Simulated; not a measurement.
The same group exchange along the group O, S, Se.

Gas-phase electronic energies from the program, PBE0-D4/def2-TZVP geometries. CCSD(T)/CBS is the MP2 limit (def2-TZVPP, def2-QZVPP) plus CCSD(T) − MP2 in def2-TZVPP, frozen cores. Functionals use def2-TZVPP. def2 core potentials past Kr. For Ga, I, Se outer-core shells are correlated without core-valence functions, which leaves a few kJ/mol of doubt a bond. Scalar relativity is left out up to krypton. One conformer a species, not always the lowest.

```csv
reaction,CCSD(T)/CBS(def2) (kJ/mol)
`[OH][GaH][F]` + `C=C(Cl)I` → `[F][GaH][I]` + `C=C(O)Cl`,-58
`[F][GaH][SH]` + `C=C(Cl)I` → `[F][GaH][I]` + `C=C(S)Cl`,-43
`[F][GaH][SeH]` + `C=C(Cl)I` → `[F][GaH][I]` + `C=C(Cl)[SeH]`,?
```

Question: Fill in the missing values. (An estimate is asked.)

Answer: Computed: `[F][GaH][SeH]` + `C=C(Cl)I` → `[F][GaH][I]` + `C=C(Cl)[SeH]`: -31.1 kJ/mol.

Largest T1 diagnostic: 0.015, for `[OH][GaH][F]`.

Wall times of runs on species here: PBE0-D4/def2-TZVP vibrational analysis (8 runs), 40 s to 2.5 min each. They ran on 2 threads of various Arm Neoverse and Intel Xeon processors (where recorded). Some shared hosts; development build.
